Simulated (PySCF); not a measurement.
Ranking problems on computed properties.

All species are isolated and taken at one optimised geometry, non-relativistic unless stated. Electronic properties by PySCF.

Dipoles, sizes and rotational constants follow the conformer. The torsions of the flexible species, by atom-mapped SMILES:
- `[CH:1]#[C:2]/[CH:3]=[C:4](\[C:5]#[CH:6])[O:7][CH3:8]`: C3–C4–O7–C8 180°
- `[CH3:1][CH2:2][CH2:3][C:4]([CH3:5])([CH3:6])[F:7]`: C1–C2–C3–C4 -172°, C2–C3–C4–C5 179°
- `[O:1]=[C:2]1[CH:3]=[CH:4][CH2:5][C@@H:6]1[C:7]([F:8])([F:9])[F:10]`: C5–C6–C7–F8 61°
- `[CH2:1]=[C:2]=[C:3]([CH3:4])[C:5](=[O:6])[C:7]([F:8])([F:9])[F:10]`: C2–C3–C5–O6 -179°, C3–C5–C7–F8 -60°
- `[CH3:1][CH:2]([CH3:3])[O:4][SiH2:5][S:6][SiH3:7]`: C1–C2–O4–Si5 112°, C2–O4–Si5–S6 179°, O4–Si5–S6–Si7 2°
- `[O:1]=[C:2]1[CH:3]=[C:4]([C:5]([F:6])([F:7])[F:8])[CH2:9][CH2:10]1`: C3–C4–C5–F6 120°
- `[F:1][C:2]([F:3])([F:4])[C:5]([F:6])([F:7])[C@@H:8]1[CH:9]=[N:10]1`: F1–C2–C5–F6 -174°, C2–C5–C8–C9 33°
- `[CH2+:1][C:2]=[C:3]=[CH:4][CH2:5][O:6][C:7]([F:8])([F:9])[F:10]`: C3–C4–C5–O6 -177°, C4–C5–O6–C7 86°, C5–O6–C7–F8 -60°
- `[CH2:1]=[CH:2][C:3]1([O:4][C:5]([F:6])([F:7])[F:8])[CH:9]=[CH:10]1`: C1–C2–C3–O4 -3°, C2–C3–O4–C5 -98°, C3–O4–C5–F6 171°

The conformers of `C#CC1=C[C@@H]2C=C[C@H]1C2` aren't listed.

Task: Rank by HOMO energy, highest first (PBE0/def2-SVPD at GFN2-xTB geometries).
A. `C#C/C=C(\C#C)OC`
B. `CC(C)O[SiH2]S[SiH3]`
C. `C(CC(C)(F)C)C`
D. `C(/C)=C1/C(=CC=C1)C#C`
E. `C=C=C(C)C(=O)C(F)(F)F`
F. `O=C1C=CC[C@@H]1C(F)(F)F`

Result: D (-6.06 eV), A (-6.26 eV), B (-7.11 eV), F (-7.75 eV), E (-8.16 eV), C (-8.76 eV).

Task: Rank by HOMO–LUMO gap, highest first (PBE0/def2-SVPD at GFN2-xTB geometries).
A. `O=C1C=C(C(F)(F)F)CC1`
B. `O=C1C=CC[C@@H]1C(F)(F)F`
C. `C#CC1=CC=C/C1=C/C`
D. `C#CC1=C[C@@H]2C=C[C@H]1C2`
E. `CC(C)O[SiH2]S[SiH3]`

Result: E (6.79 eV), B (5.79 eV), A (5.52 eV), D (5.28 eV), C (3.97 eV).

Task: By how much do the two ends of that ranking differ?

Result: By 2.82 eV, between `CC(C)O[SiH2]S[SiH3]` and `C#CC1=CC=C/C1=C/C`.

Task: Rank by lowest triplet excitation (Tamm–Dancoff), highest first (TDA PBE0/def2-SVPD at GFN2-xTB geometries).
A. `O=C1C=C(C(F)(F)F)CC1`
B. `CCCC(C)(C)F`
C. `FC(F)(F)C(F)(F)[C@@H]1C=N1`
D. `O=C1C=CC[C@@H]1C(F)(F)F`
E. `C#CC1=C[C@@H]2C=C[C@H]1C2`
F. `C#C/C=C(\C#C)OC`
G. `CC(C)O[SiH2]S[SiH3]`
H. `C#CC1=CC=C/C1=C/C`

Result: B (8.20 eV), G (5.20 eV), C (4.43 eV), D (3.35 eV), A (3.19 eV), E (2.84 eV), F (2.56 eV), H (1.99 eV).

Task: Rank by smallest rotational constant, highest first (GFN2-xTB).
A. `CCCC(C)(C)F`
B. `[SiH2](OC(C)C)S[SiH3]`
C. `C(=C=C)(C)C(C(F)(F)F)=O`
D. `FC(F)(F)C(F)(F)[C@@H]1C=N1`
E. `C=CC1(OC(F)(F)F)C=C1`
F. `[CH2+][C]=C=CCOC(F)(F)F` [radical]
G. `C#C/C=C(/OC)C#C`

Result: A (1.409 GHz), D (1.152 GHz), G (1.044 GHz), E (0.942 GHz), C (0.858 GHz), B (0.727 GHz), F (0.495 GHz).

Task: Rank by static isotropic polarisability, lowest first (PBE0/def2-SVPD at GFN2-xTB geometries).
A. `O=C1C=C(C(F)(F)F)CC1`
B. `FC([C@H]1CC=CC1=O)(F)F`
C. `C#C/C=C(\C#C)OC`
D. `CC(C)O[SiH2]S[SiH3]`
E. `FC(F)(F)C(F)(F)[C@@H]1C=N1`

Result: E (53.7 au), B (71.4 au), A (73.3 au), C (92.0 au), D (112.9 au).

Task: Give the two extremes of that set as polarisability volumes in Å³.

Result: `FC(F)(F)C(F)(F)[C@@H]1C=N1`: 7.96 Å³; `CC(C)O[SiH2]S[SiH3]`: 16.74 Å³.

Task: Rank by dipole moment, highest first (PBE0/def2-SVPD at GFN2-xTB geometries).
A. `C#CC1=CC=C/C1=C/C`
B. `O=C1C=C(C(F)(F)F)CC1`
C. `CCCC(C)(C)F`
D. `FC(F)(F)[C@H]1CC=CC1=O`

Result: D (4.79 D), B (2.29 D), C (1.83 D), A (1.49 D).

Task: Give the two extremes of that set in atomic units.

Result: `C#CC1=CC=C/C1=C/C`: 0.58 au; `O=C1C=CC[C@@H]1C(F)(F)F`: 1.88 au.

Cost: 11 timed runs behind this (inputs of 12 to 20 atoms) needed 35 to 94 s of wall time each (median 53 s), on one thread of various AMD EPYC, Arm Neoverse and Intel Xeon processors. The hosts were shared with other jobs.
